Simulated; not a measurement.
Reaction (formal exchange of groups at the In–C bond): `C=[C](I)[In]([OH])[Cl]` + `CO[SiH3]` → `[OH][In]([Cl])[O][SiH3]` + `C=C(C)I`

Computed with an electronic-structure code on PBE0-D4/def2-TZVP structures; ΔE is electronic, products minus reactants. CCSD(T)/CBS adds triple-zeta CCSD(T) − MP2 to the extrapolated MP2 energy (def2 sets, frozen cores). Functionals use def2-TZVPP. B3LYP here is the variant with VWN-RPA as its local correlation; programs differ in this. def2 core potentials past Kr. For I, In outer-core shells are correlated without core-valence functions, which leaves a few kJ/mol of doubt a bond. One conformer a species, not always the lowest.

`C=[C](I)[In]([OH])[Cl]`:

```xyz
9

C     1.614   -0.947   -0.365
C     0.517   -0.260   -0.654
I     0.033    0.195   -2.646
In   -0.828    0.433    0.835
O    -2.486    1.458    0.577
Cl   -0.353   -0.035    3.056
H     2.307   -1.304   -1.121
H     1.854   -1.176    0.670
H    -2.658    1.637   -0.352
```

`CO[SiH3]`:

Z-matrix (Å, degrees):
```
C
O 1 1.408
H 1 1.091 2 108.3
H 1 1.096 2 111.5 3 119.2
H 1 1.096 2 111.5 3 -119.2
Si 2 1.642 1 122.4 3 -179.7
H 6 1.481 2 106.5 1 179.8
H 6 1.490 2 110.9 1 59.7
H 6 1.490 2 110.9 1 -60.1
```

`[OH][In]([Cl])[O][SiH3]`:

Z-matrix (Å, degrees):
```
Si
O 1 1.632
H 1 1.487 2 110.4
H 1 1.487 2 110.5 3 120.9
H 1 1.497 2 110.7 3 -119.6
In 2 1.968 1 133.7 3 120.0
Cl 6 2.285 2 118.3 1 -180.0
O 6 1.964 2 118.9 1 -0.1
H 8 0.962 6 111.2 2 0.0
```

`C=C(C)I`:

Z-matrix (Å, degrees):
```
C
C 1 1.487
H 1 1.093 2 111.0
H 1 1.093 2 111.0 3 119.0
H 1 1.093 2 110.0 3 -120.5
I 2 2.103 1 114.4 3 -59.4
C 2 1.322 1 126.1 3 120.6
H 7 1.081 2 123.0 1 180.0
H 7 1.086 2 119.3 1 -0.0
```

```
          level  ΔE (eV)
        PBE0-D4    -1.06
       B3LYP-D4    -1.05
        ωB97M-V    -1.09
          B3LYP    -1.07
  HF/def2-TZVPP    -1.14
CCSD/def2-TZVPP    -1.10
  HF/def2-QZVPP    -1.16
 CCSD/CBS(def2)    -1.15
```

(1) What does CCSD(T)/CBS give? (An estimate is asked.)

Largest T1 diagnostic among the species: 0.015.

Answers

(1) The program gave: -1.14 eV. The listed levels differ from it by 0.08, 0.09, 0.05, 0.07, 0.00, 0.04, -0.02, -0.01 eV.

From PBE to PBE0 (25 % exact exchange), in def2-TZVPP and without D4, ΔE moves by −0.03 eV.

CCSD(T)/CBS has its own doubt, a few kJ/mol and more with outer-core shells, so smaller differences from it don't rank the levels.

Wall-clock times of runs on species here (9 atoms): PBE0-D4/def2-TZVPP single point (4 runs), 2.2 to 6.5 s each on 2 to 4 threads, plus one NVIDIA H100 GPU for one of the runs; B97M-V/def2-TZVPP single point (3 runs), 2.7 to 17 s each on 2 to 4 threads, plus one NVIDIA H100 GPU for one of the runs; PBE0-D4/def2-TZVP relaxation (4 runs), 15 s to 3.7 min each on 2 to 4 threads, plus one NVIDIA H100 GPU for one of the runs; PBE0-D4/def2-TZVP vibrational analysis (3 runs), 71 s to 4.5 min each on 2 to 4 threads, plus one NVIDIA H100 GPU for one of the runs. They ran on various AMD EPYC and Arm Neoverse processors (where recorded). Some hosts and some GPUs were shared, and the program was a development build.
